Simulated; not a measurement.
Relaxation of O3Ti2 (start arrangement: zigzag chain, atoms in the order O-O-Ti-O-Ti). Method: B3LYP (VWN5)-D3(BJ)/def2-TZVP, restricted.

Input:
```yaml
crystal:
  periodic: [false, false, false]
  atoms:
    - { symbol: O, position_ang: [-0.4167, 0.0, -3.6253] }
    - { symbol: O, position_ang: [0.6251, 0.0, -1.8127] }
    - { symbol: Ti, position_ang: [-0.4167, 0.0, 0.0] }
    - { symbol: O, position_ang: [0.6251, 0.0, 1.8127] }
    - { symbol: Ti, position_ang: [-0.4167, 0.0, 3.6253] }
basis:
  gaussian: { orbitals: def2-TZVP }
hamiltonian:
  xc: b3lyp5
  dispersion: d3bj
magnetization:
  spin_polarized: false
relax:
  f_tol: 0.004
  max_steps: 150
  escape_saddle: false
```

Output:

```
[...]
relax step  18: F+E_penalty+E_count = -52366.24356321 eV  Δ(F+E_penalty+E_count) = -3.032e-2 eV  max|allowed force component| = 9.539e-1 eV/Å  Δτ_max = 0.1944 Å  (87 SCF iters, accepted)
these checks for a lower state are left out or cut short: starts, cluster_reference, orbital_swaps, neighbouring_geometries, increment
integrals: 0.13 GiB planned
1379 factors; their error is unknown
mean field: 1.05 GiB planned
mean field evaluation 512: about -52366.0444 eV, gradient 4.5e-5 eV
mean field -52366.04443189 eV, -1924.4166378920 hartree, gradient 1.9e-5 eV, S^2 0.000000; 0 other end points of the search recorded, 0 dependent functions left out
the calculation of the forces begins
reference -52366.04467396 eV, -1924.4166467879 hartree; 34, 34 occupied and 149, 149 virtual orbitals, 1379 factors
relax step  19: F+E_penalty+E_count = -52366.27535890 eV  Δ(F+E_penalty+E_count) = -3.180e-2 eV  max|allowed force component| = 2.918e-1 eV/Å  Δτ_max = 0.0406 Å  (79 SCF iters, accepted)
these checks for a lower state are left out or cut short: starts, cluster_reference, orbital_swaps, neighbouring_geometries, increment
integrals: 0.13 GiB planned
1379 factors; their error is unknown
mean field: 1.05 GiB planned
mean field -52366.05048120 eV, -1924.4168602004 hartree, gradient 2.1e-5 eV, S^2 0.000000; 0 other end points of the search recorded, 0 dependent functions left out
the calculation of the forces begins
reference -52366.05072340 eV, -1924.4168691010 hartree; 34, 34 occupied and 149, 149 virtual orbitals, 1379 factors
relax step  20: F+E_penalty+E_count = -52366.28357534 eV  Δ(F+E_penalty+E_count) = -8.216e-3 eV  max|allowed force component| = 1.739e-1 eV/Å  Δτ_max = 0.0634 Å  (77 SCF iters, accepted)
these checks for a lower state are left out or cut short: starts, cluster_reference, orbital_swaps, neighbouring_geometries, increment
integrals: 0.13 GiB planned
1379 factors; their error is unknown
mean field: 1.05 GiB planned
mean field -52366.04303610 eV, -1924.4165865979 hartree, gradient 1.1e-5 eV, S^2 0.000000; 0 other end points of the search recorded, 0 dependent functions left out
the calculation of the forces begins
reference -52366.04327725 eV, -1924.4165954599 hartree; 34, 34 occupied and 149, 149 virtual orbitals, 1379 factors
relax step  21: F+E_penalty+E_count = -52366.27768927 eV  Δ(F+E_penalty+E_count) = +5.886e-3 eV  max|allowed force component| = 3.080e-1 eV/Å  Δτ_max = 0.0707 Å  (78 SCF iters, rejected (line search))
these checks for a lower state are left out or cut short: starts, cluster_reference, orbital_swaps, neighbouring_geometries, increment
integrals: 0.13 GiB planned
1379 factors; their error is unknown
mean field: 1.05 GiB planned
mean field evaluation 544: about -52365.8508 eV, gradient 8.5e-2 eV
mean field -52366.05587241 eV, -1924.4170583236 hartree, gradient 1.9e-5 eV, S^2 0.000000; 0 other end points of the search recorded, 0 dependent functions left out
the calculation of the forces begins
reference -52366.05611425 eV, -1924.4170672109 hartree; 34, 34 occupied and 149, 149 virtual orbitals, 1379 factors
relax step  22: F+E_penalty+E_count = -52366.28944678 eV  Δ(F+E_penalty+E_count) = -5.871e-3 eV  max|allowed force component| = 5.877e-2 eV/Å  Δτ_max = 0.0345 Å  (79 SCF iters, accepted)
these checks for a lower state are left out or cut short: starts, cluster_reference, orbital_swaps, neighbouring_geometries, increment
integrals: 0.13 GiB planned
1379 factors; their error is unknown
mean field: 1.06 GiB planned
mean field -52366.05731429 eV, -1924.4171113117 hartree, gradient 8.9e-6 eV, S^2 0.000000; 0 other end points of the search recorded, 0 dependent functions left out
the calculation of the forces begins
reference -52366.05755516 eV, -1924.4171201636 hartree; 34, 34 occupied and 149, 149 virtual orbitals, 1379 factors
relax step  23: F+E_penalty+E_count = -52366.29326999 eV  Δ(F+E_penalty+E_count) = -3.823e-3 eV  max|allowed force component| = 7.692e-2 eV/Å  Δτ_max = 0.0738 Å  (79 SCF iters, accepted)
these checks for a lower state are left out or cut short: starts, cluster_reference, orbital_swaps, neighbouring_geometries, increment
integrals: 0.13 GiB planned
1379 factors; their error is unknown
mean field: 1.06 GiB planned
mean field evaluation 576: about -52366.0388 eV, gradient 2.7e-5 eV
mean field -52366.03879503 eV, -1924.4164307413 hartree, gradient 2.3e-5 eV, S^2 0.000000; 0 other end points of the search recorded, 0 dependent functions left out
the calculation of the forces begins
reference -52366.03903651 eV, -1924.4164396156 hartree; 34, 34 occupied and 149, 149 virtual orbitals, 1379 factors
relax step  24: F+E_penalty+E_count = -52366.27439538 eV  Δ(F+E_penalty+E_count) = +1.887e-2 eV  max|allowed force component| = 2.746e-1 eV/Å  Δτ_max = 0.1157 Å  (79 SCF iters, rejected (line search))
these checks for a lower state are left out or cut short: starts, cluster_reference, orbital_swaps, neighbouring_geometries, increment
integrals: 0.13 GiB planned
1379 factors; their error is unknown
mean field: 1.06 GiB planned
mean field -52366.05833795 eV, -1924.4171489305 hartree, gradient 1.3e-5 eV, S^2 0.000000; 0 other end points of the search recorded, 0 dependent functions left out
the calculation of the forces begins
reference -52366.05857899 eV, -1924.4171577886 hartree; 34, 34 occupied and 149, 149 virtual orbitals, 1379 factors
relax step  25: F+E_penalty+E_count = -52366.29493062 eV  Δ(F+E_penalty+E_count) = -1.661e-3 eV  max|allowed force component| = 4.184e-2 eV/Å  Δτ_max = 0.0262 Å  (74 SCF iters, accepted)
these checks for a lower state are left out or cut short: starts, cluster_reference, orbital_swaps, neighbouring_geometries, increment
integrals: 0.13 GiB planned
1379 factors; their error is unknown
mean field: 1.06 GiB planned
mean field evaluation 608: about -52366.0586 eV, gradient 1.5e-5 eV
mean field -52366.05860407 eV, -1924.4171587101 hartree, gradient 1.5e-5 eV, S^2 0.000000; 0 other end points of the search recorded, 0 dependent functions left out
the calculation of the forces begins
reference -52366.05884516 eV, -1924.4171675700 hartree; 34, 34 occupied and 149, 149 virtual orbitals, 1379 factors
relax step  26: F+E_penalty+E_count = -52366.29517046 eV  Δ(F+E_penalty+E_count) = -2.398e-4 eV  max|allowed force component| = 2.599e-2 eV/Å  Δτ_max = 0.0058 Å  (74 SCF iters, accepted)
these checks for a lower state are left out or cut short: starts, cluster_reference, orbital_swaps, neighbouring_geometries, increment
integrals: 0.13 GiB planned
1379 factors; their error is unknown
mean field: 1.06 GiB planned
mean field -52366.05852559 eV, -1924.4171558260 hartree, gradient 1.6e-5 eV, S^2 0.000000; 0 other end points of the search recorded, 0 dependent functions left out
the calculation of the forces begins
reference -52366.05876668 eV, -1924.4171646858 hartree; 34, 34 occupied and 149, 149 virtual orbitals, 1379 factors
relax step  27: F+E_penalty+E_count = -52366.29521720 eV  Δ(F+E_penalty+E_count) = -4.673e-5 eV  max|allowed force component| = 6.389e-3 eV/Å  Δτ_max = 0.0037 Å  (74 SCF iters, accepted)
these checks for a lower state are left out or cut short: starts, cluster_reference, orbital_swaps, neighbouring_geometries, increment
integrals: 0.13 GiB planned
1379 factors; their error is unknown
mean field: 1.06 GiB planned
mean field -52366.05847228 eV, -1924.4171538670 hartree, gradient 7.8e-6 eV, S^2 0.000000; 0 other end points of the search recorded, 0 dependent functions left out
the calculation of the forces begins
reference -52366.05871336 eV, -1924.4171627265 hartree; 34, 34 occupied and 149, 149 virtual orbitals, 1379 factors
relax step  28: F+E_penalty+E_count = -52366.29522054 eV  Δ(F+E_penalty+E_count) = -3.340e-6 eV  max|allowed force component| = 2.260e-3 eV/Å  Δτ_max = 0.0011 Å  (76 SCF iters, accepted)
integrals: 0.13 GiB planned
1379 factors; their error is unknown
mean field: 1.06 GiB planned
mean field evaluation 640: about -52366.0585 eV, gradient 2.3e-5 eV
mean field -52366.05847228 eV, -1924.4171538670 hartree, gradient 1.4e-5 eV, S^2 0.000000; 3 other end points of the search recorded, 0 dependent functions left out
the calculation of the forces begins
reference -52366.05871336 eV, -1924.4171627265 hartree; 34, 34 occupied and 149, 149 virtual orbitals, 1379 factors
Total energy: -52366.29546162 eV, -1924.4258630646 hartree
Atom 0 at    -0.771937    -0.058534    -1.676405 Å, force     0.001407    -0.000401     0.002260 eV/Å
Atom 1 at     0.510077     0.654279    -1.643910 Å, force    -0.000085     0.000108    -0.000148 eV/Å
Atom 2 at     0.281811    -0.462466    -0.226640 Å, force    -0.001642     0.000564    -0.001201 eV/Å
Atom 3 at     0.731799    -0.500287     1.666201 Å, force    -0.000307     0.000187     0.000198 eV/Å
Atom 4 at    -0.751650     0.367009     1.880754 Å, force     0.000627    -0.000458    -0.001110 eV/Å
Dipole moment:    -0.233690    -0.183066     0.785641 e Å
```

Vibrations at the relaxed geometry, end of the output:

```
1379 factors; their error is unknown
mean field: 1.06 GiB planned
mean field evaluation 288: about -52365.8525 eV, gradient 2.6e-1 eV
mean field -52366.05839697 eV, -1924.4171510994 hartree, gradient 1.9e-6 eV, S^2 0.000000; 0 other end points of the search recorded, 0 dependent functions left out
the calculation of the forces begins
reference -52366.05863826 eV, -1924.4171599666 hartree; 34, 34 occupied and 149, 149 virtual orbitals, 1379 factors
Total energy: -52366.29546687 eV, -1924.4258632575 hartree
Atom 0 at    -0.771937    -0.058534    -1.676405 Å, force     0.001517    -0.000405     0.002305 eV/Å
Atom 1 at     0.510077     0.654278    -1.643910 Å, force    -0.000144     0.000067    -0.000103 eV/Å
Atom 2 at     0.281811    -0.462465    -0.226640 Å, force    -0.001683     0.000592    -0.001279 eV/Å
Atom 3 at     0.731799    -0.500287     1.666201 Å, force    -0.000310     0.000184     0.000150 eV/Å
Atom 4 at    -0.751650     0.367009     1.880753 Å, force     0.000620    -0.000437    -0.001073 eV/Å
Dipole moment:    -0.233686    -0.183068     0.785634 e Å
Vibrations: 67.13 108.83 147.33 277.80 455.46 599.96 669.97 815.11 915.47 cm⁻¹, zero-point energy 0.251505 eV
```

Outcome: the atoms rearrange to a network that is three-dimensional, 6 bonds (3 O with 2 neighbours, 1 Ti with 2 neighbours, 1 Ti with 4 neighbours); minimum. The run left the plane of its flat start without a push: numerical noise or an electronic solution of lower symmetry broke it. The multiplicity was held at 1; other spin states were not compared, and one may lie lower. Another start of this set ends 142.5 kcal/mol lower at this level (three-dimensional, 7 bonds (3 O with 2 neighbours, 2 Ti with 4 neighbours); D3h). Bonds are judged by distance (1.2 times the sum of covalent radii, 1.32 for bridging hydrogen, 1.5 where pieces are held stiffly; atoms across a flat four-ring of two O, N, S or halogen bridges, and doubly bridged s-block atoms, are not joined).
